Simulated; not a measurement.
All-electron atom: Er in [Xe] 4f12 6s2. All-electron calculation, Dirac Kohn-Sham, LDA (Slater exchange, Perdew-Wang correlation), spin-unpolarised, spherical densities, finite nucleus; open shells fill j = l - 1/2 first; Fermi nuclear charge, rms radius 5.2516 fm. Program: a radial shooting solver on a logarithmic mesh with Libxc functionals.

Normalised radial functions P(r) = r R(r) (large component), r in bohr:

r	4d5/2	5p3/2	4f7/2
0.000869	0.0000	0.0005	0.0000
0.001197	0.0000	0.0010	0.0000
0.001648	0.0000	0.0018	0.0000
0.002288	0.0001	0.0034	0.0000
0.00315	0.0002	0.0061	0.0000
0.004339	0.0005	0.0109	0.0000
0.005975	0.0013	0.0192	0.0000
0.008228	0.0032	0.0330	0.0000
0.01133	0.0078	0.0550	0.0001
0.01573	0.0187	0.0888	0.0002
0.02166	0.0423	0.1331	0.0007
0.02983	0.0915	0.1817	0.0022
0.04108	0.1854	0.2146	0.0067
0.05657	0.3440	0.1948	0.0189
0.07791	0.5652	0.0828	0.0500
0.1073	0.7787	-0.1159	0.1206
0.1489	0.8062	-0.2927	0.2643
0.2051	0.4285	-0.2415	0.4940
0.2825	-0.3622	0.0965	0.7841
0.389	-1.1700	0.4340	1.0306
0.5357	-1.4437	0.3356	1.1067
0.7377	-1.0892	-0.2224	0.9819
1.024	-0.5191	-0.7849	0.7317
1.41	-0.1564	-0.9111	0.4761
1.942	-0.0267	-0.6520	0.2746
2.675	-0.0022	-0.3078	0.1427
3.683	-0.0001	-0.0929	0.0673
5.072	0.0000	-0.0161	0.0280
7.041	0.0000	-0.0012	0.0092
9.697	0.0000	0.0000	0.0022
13.35	0.0000	0.0000	0.0003
18.39	0.0000	0.0000	0.0000

4d5/2: eigenvalue -161.65 eV, 1 radial node at r = 0.247 bohr, <r> = 0.589 bohr, 90 % of the charge inside 0.887 bohr. 5p3/2: eigenvalue -24.975 eV, 3 radial nodes at r = 0.0900, 0.262, 0.660 bohr, <r> = 1.54 bohr, 90 % of the charge inside 2.28 bohr. 4f7/2: eigenvalue -2.824 eV, 0 radial nodes, <r> = 0.846 bohr, 90 % of the charge inside 1.49 bohr.

Run time: the calculation behind this took 0.25 s of wall time on one thread (processor not recorded).
